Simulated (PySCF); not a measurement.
A survey of ¹⁷O NMR shifts

- shieldings: GIAO PBE0/pcSseg-1
- GFN2-xTB structure
- program: PySCF 2.14.0 with density-fitted response routines
- non-relativistic Hamiltonian, no solvent, single conformer, fast rotation and ring inversion assumed for equivalent nuclei

Shieldings were converted by a linear fit to measured shifts: ¹⁷O: δ = 266.70 − 0.911σ (rms 10.7 ppm, 155 shifts, 12.2 ppm with the 3 outliers that the fit left out vs liquid water, solution or neat liquid). Occasional misses reach two or three times the rms, and more in compound classes unlike the fitted ones.

(1) Give the ¹⁷O shifts of `C=C[S@@](=O)c1ccccc1`, `COCCP=C=O`, `C#C[P@](=O)(O)CC`.

(2) Order these by ¹⁷O shift, lowest first.
A. [SiH3]C#C[SiH2]O[SiH3]
B. O=[PH](C(F)=C(F)F)C(F)=C(F)F
C. O=C1C[SiH2][SiH2][SiH2]1

Answers

(1) 
```
                                        compound                environment  δ (ppm)
                            C=C[S@@](=O)c1ccccc1                 S=O oxygen    -19.4
     [CH3:1][O:2][CH2:3][CH2:4][P:5]=[C:6]=[O:7]        O7: carbonyl oxygen    321.2
     [CH3:1][O:2][CH2:3][CH2:4][P:5]=[C:6]=[O:7]           O2: ether oxygen     37.3
[CH:1]#[C:2][P@:3](=[O:4])([OH:5])[CH2:6][CH3:7]             O4: P=O oxygen    112.3
[CH:1]#[C:2][P@:3](=[O:4])([OH:5])[CH2:6][CH3:7]  O5: oxygen bonded to P, H     64.3
```

(2) A (-31.5 ppm, oxygen bonded to 2 Si), B (49.7 ppm, P=O oxygen), C (754.0 ppm, carbonyl oxygen).

Timing: 6 timed runs behind this (PBE0/pcSseg-1 NMR shielding; inputs of 13 to 18 atoms) needed 17 to 86 s of wall time each (median 48 s), on one thread of AMD EPYC 9R14 or Arm Neoverse N1 (where recorded). Some hosts were shared with other jobs.
